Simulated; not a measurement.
Reactions of `OB(O)[O][Zn][F]`.

Gas-phase electronic energies from the program, PBE0-D4/def2-TZVP geometries. CCSD(T)/CBS adds triple-zeta CCSD(T) − MP2 to the extrapolated MP2 energy (def2 sets, frozen cores). This one scheme is used for every species, atoms too. DFT in def2-TZVPP. No spin–orbit coupling; open shells (•) take unrestricted orbitals. Spin–orbit coupling would lower the free atoms: a little for B, F, O. For Br, Se outer-core shells are correlated without core-valence functions, so the limit isn't a true one: a few kJ/mol of doubt a bond, and 10 to 20 or more in all where bonds break to atoms. Scalar relativity is left out up to krypton. Each species was taken in one conformer, which may not be the lowest.

| reaction | PBE-D4 (kcal/mol) | CCSD(T)/CBS(def2) (kcal/mol) |
| --- | --- | --- |
| `OB(O)[O][Zn][F]` + CH₃SH → `C[S][Zn][F]` + `OB(O)O` | -14.6 | -12.2 |
| `OB(O)[O][Zn][F]` + HBr → `[F][Zn][Br]` + `OB(O)O` | -26.1 | -27.0 |
| `OB(O)[O][Zn][F]` + CH₃OH → `C[O][Zn][F]` + `OB(O)O` | 0.5 | 2.3 |
| `OB(O)[O][Zn][F]` + `O[SiH3]` → `[F][Zn][O][SiH3]` + `OB(O)O` | -4.7 | -5.3 |
| `OB(O)[O][Zn][F]` + HCl → `[F][Zn][Cl]` + `OB(O)O` | -22.2 | -22.7 |
| `OB(O)[O][Zn][F]` + `C[Se]C` → `C[Se]B(O)O` + `C[O][Zn][F]` | 28.7 | 32.5 |
| `OB(O)[O][Zn][F]` → B• + F• + 2 H• + 3 O• + Zn (atom) | 796.1 | 780.3 |

Largest T1 diagnostic: 0.017, for `C[O][Zn][F]`.

Wall times of runs on species here (2 to 10 atoms): PBE0-D4/def2-TZVPP single point (14 runs), 0.2 to 9.6 s each; PBE0-D4/def2-TZVP vibrational analysis (11 runs), 1.5 s to 2.6 min each. They ran on 2 to 4 threads of various AMD EPYC, Arm Neoverse and Intel Xeon processors (where recorded). Some hosts were shared, and the program was a development build.
